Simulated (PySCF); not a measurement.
Mean polarisability (bohr³) of eight silicon and germanium compounds: PBE beside B3LYP, computed with PySCF for isolated molecules in the bases named; differences from unrounded values. The eight are the first of their class met in an unordered collection, after screening for sound electronic states; none was chosen by its value. Each molecule has one DFT geometry for both levels.

```
molecule                                                           basis  B3LYP
-------------------------------------------------------------  ---------  -----
C3H9NSi2, SMILES N#CCC[SiH2][SiH3]                             def2-TZVP   94.9
C3H9FSi2, SMILES F[SiH2]C1([SiH3])CC1                          def2-TZVP   83.9
C3H8FNSi, SMILES [Si@H](NC)(F)C=C                              def2-TZVP   68.5
CH₅ClFNSi, SMILES NC[Si@@H](Cl)F                               def2-TZVP   57.1
CH₈ClFSi₃, SMILES C[Si@H](Cl)[Si@@H](F)[SiH3]                  def2-TZVP  107.2
C2H7FO2Si, SMILES C[C@@H](O)[Si@@H](O)F                        def2-TZVP   55.6
CH3F3OSi, SMILES OC[Si](F)(F)F                                 def2-TZVP   37.4
ethenyl(silyloxy)silane (C2H8OSi2), SMILES C(=C)[SiH2]O[SiH3]  def2-TZVP   77.3
```

Problem. Estimate the PBE values and say how PBE differs from B3LYP over the set. (An estimate is asked for; the answer gives what the named calculation found.)

Solution. 
```tsv
molecule	PBE	difference
C3H9NSi2, SMILES N#CCC[SiH2][SiH3]	97.8	2.9
C3H9FSi2, SMILES F[SiH2]C1([SiH3])CC1	87.0	3.0
C3H8FNSi, SMILES [Si@H](NC)(F)C=C	70.7	2.2
CH₅ClFNSi, SMILES NC[Si@@H](Cl)F	59.6	2.4
CH₈ClFSi₃, SMILES C[Si@H](Cl)[Si@@H](F)[SiH3]	111.3	4.1
C2H7FO2Si, SMILES C[C@@H](O)[Si@@H](O)F	58.1	2.4
CH3F3OSi, SMILES OC[Si](F)(F)F	39.2	1.9
ethenyl(silyloxy)silane (C2H8OSi2), SMILES C(=C)[SiH2]O[SiH3]	80.0	2.7
```
PBE lies below B3LYP in 0 and above it in 8 of the eight; the mean signed difference is 2.7 and the largest 4.1 bohr³.
